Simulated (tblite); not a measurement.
C3H7, charge +1, singlet, geometry from GFN2-xTB (a state made from the parent by changing its charge); GFN1-xTB with ALPB(water) run with tblite 0.6.0.

The tblite input:
```
$ tblite run mol.xyz --method gfn1 --charge 1 --spin 0 --alpb water --json tblite.json --no-restart

# file mol.xyz
10

C      1.24701992     0.22197963     0.19072894
C      0.03215475    -0.27921982    -0.35640899
C     -1.27506950     0.02159251     0.12017772
H      1.91425546    -0.61745011     0.44033137
H      1.12260656     0.88662236     1.04259355
H      1.83835994     0.70493350    -0.60250462
H      0.10928443    -0.94898519    -1.21132822
H     -1.81431902    -0.91369587     0.33603075
H     -1.89021454     0.40868774    -0.70680523
H     -1.30460378     0.69377365     0.97469641
```

Output, abridged:

```
xTB calculator
 | screened Coulomb repulsion
 | Coulomb electrostatics
 |  * isotropic Klopman-Ohno-Mataga-Nishimoto electrostatics
 |  * onsite third-order electrostatics
 | DFT-D3(BJ) dispersion correction
 | Interactions (3)
 | [1] alpb/gbsa reaction field model
 | [2] cds contribution to solvation
 | [3] empirical free energy shift and standard state/solvent correction

halogen bonding energy    0.0000000000000E+00 Eh
repulsion energy          1.6236039469229E-01 Eh
dispersion energy        -2.2441881269687E-03 Eh
interaction energy        2.3763182283337E-03 Eh
number of electrons       1.8000000000000E+01 e
integral cutoff           1.9731147476801E+01 bohr

------------------------------------------------------------
  cycle        total energy    energy error   density error
------------------------------------------------------------
      1     -9.655647566280  -9.8181401E+00   5.3094499E-01
      2     -9.665965392427  -1.0317826E-02   3.0853163E-01
      3     -9.665491620960   4.7377147E-04   4.4071596E-02
      4     -9.666462827725  -9.7120676E-04   4.9244045E-03
      5     -9.666471846405  -9.0186804E-06   8.0252211E-04
      6     -9.666472160166  -3.1376125E-07   2.0387634E-04
      7     -9.666472179372  -1.9205874E-08   8.6180570E-06
------------------------------------------------------------

electronic energy        -9.8289647041660E+00 Eh
total energy             -9.6664721793724E+00 Eh

Post processing:
 | Mayer-Wiberg bond orders

[Info] JSON dump of results written to 'tblite.json'
```
